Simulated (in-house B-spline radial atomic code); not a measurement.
Orbital energies and mean radii along the 64-electron series, configuration [Kr] 4d10 4f14 5s2 5p2. The effective charge is n√(-2ε), a non-relativistic measure. Computed with a B-spline radial code for spherical atoms: Dirac-Hartree-Fock, average of the configuration, finite nuclei.

```
  ion    Z  energy of 5p3/2 (Eh)  mean radius of 5p3/2 (bohr)  energy of 4d3/2 (Eh)  mean radius of 4d3/2 (bohr)  energy of 4d5/2 (Eh)  mean radius of 4d5/2 (bohr)  effective charge of 5p3/2
Pu30+   94               -34.794                      0.66045               -61.996                      0.33347               -60.138                      0.34361                      41.71
Am31+   95               -36.637                      0.64721               -65.011                      0.32777               -63.043                      0.33791                       42.8
Cm32+   96               -38.523                       0.6345               -68.096                      0.32225               -66.012                       0.3324                     43.888
Bk33+   97               -40.454                      0.62228               -71.251                      0.31691               -69.045                      0.32707                     44.974
Cf34+   98                     ?                            ?                     ?                            ?                     ?                            ?                          ?
Es35+   99               -44.448                      0.59922               -77.768                      0.30669               -75.303                      0.31688                     47.142
Fm36+  100                     ?                            ?                     ?                            ?                     ?                            ?                          ?
Md37+  101               -48.618                      0.57781               -84.564                      0.29707               -81.818                       0.3073                     49.304
```

Task: Fill in the row of Cf34+.

Result: energy of 5p3/2 (Eh): -42.428; mean radius of 5p3/2 (bohr): 0.61053; energy of 4d3/2 (Eh): -74.474; mean radius of 4d3/2 (bohr): 0.31172; energy of 4d5/2 (Eh): -72.142; mean radius of 4d5/2 (bohr): 0.3219; effective charge of 5p3/2: 46.059.

Task: Fill in the row of Fm36+.

Result: energy of 5p3/2 (Eh): -46.511; mean radius of 5p3/2 (bohr): 0.58832; energy of 4d3/2 (Eh): -81.131; mean radius of 4d3/2 (bohr): 0.30181; energy of 4d5/2 (Eh): -78.529; mean radius of 4d5/2 (bohr): 0.31202; effective charge of 5p3/2: 48.224.

Task: How does the screening of 5p3/2 change?

Result: Z less the effective charge goes from 52.29 at Z = 94 to 51.70 at Z = 101; as the effective charge is taken from the energy by the non-relativistic formula, relativistic binding enters this too.

Time and hardware: 8 timed runs behind this needed 0.89 to 1.2 s of wall time each (median 1.1 s), on one thread (processor not recorded).
